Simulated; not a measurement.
Ionisation ladder of technetium, from Tc to Tc9+. Each ion is in the ground configuration listed by NIST, and IE = E(next ion) - E(this ion). Calculated with a radial shooting solver on a logarithmic mesh with Libxc functionals: scalar-relativistic Kohn-Sham, PBE, spin-polarised, spherical densities, finite nucleus; open shells are filled with parallel spins first (spin-orbit coupling, left out, can overturn this in heavy ions); Fermi nuclear charge, rms radius 4.4112 fm.

species,configuration,E (hartree),"IE, Delta-SCF (eV)",-e(HOMO) (eV),HOMO,"IE, NIST (eV)",kind,error (eV)
Tc,[Kr] 4d5 5s2,-4285.67833,6.866,4.242,5s down,7.119,exp.,-0.253
Tc+,[Kr] 4d5 5s1,-4285.42600,15.600,12.157,5s up,15.260,semi-emp.,+0.340
Tc2+,[Kr] 4d5,-4284.85271,30.027,23.819,4d up,29.550,semi-emp.,+0.477
Tc3+,[Kr] 4d4,-4283.74924,43.279,36.457,4d up,41,theory,+2.279
Tc4+,[Kr] 4d3,-4282.15876,57.622,50.289,4d up,57,theory,+0.622
Tc5+,[Kr] 4d2,-4280.04117,72.891,65.120,4d up,72,theory,+0.891
Tc6+,[Kr] 4d1,-4277.36249,88.950,80.808,4d up,88,theory,+0.950
Tc7+,[Kr],-4274.09362,151.91,142.26,4p,150,theory,+1.9
Tc8+,[Ar] 3d10 4s2 4p5,-4268.51108,171.47,161.69,4p down,169,theory,+2.5
Tc9+,[Ar] 3d10 4s2 4p4,-4262.20959,191.17,181.36,4p down,190,theory,+1.3

Reference values: NIST Atomic Spectra Database (exp. = measured, semi-emp. = semi-empirical, theory = theoretical value adopted there). The ionisation energy per charge of the ion left behind rises most, in proportion, at Tc7+ ([Kr]), from 12.707 to 18.989 eV. Against the entries that are not theoretical the mean signed error is +0.1 % and the largest -3.6 %. Open shells are spherical and high-spin; term and fine-structure splittings are not resolved.

Time and hardware: 11 timed runs behind this needed 0.21 to 4.9 s of wall time each (median 0.24 s), on one thread (processor not recorded).
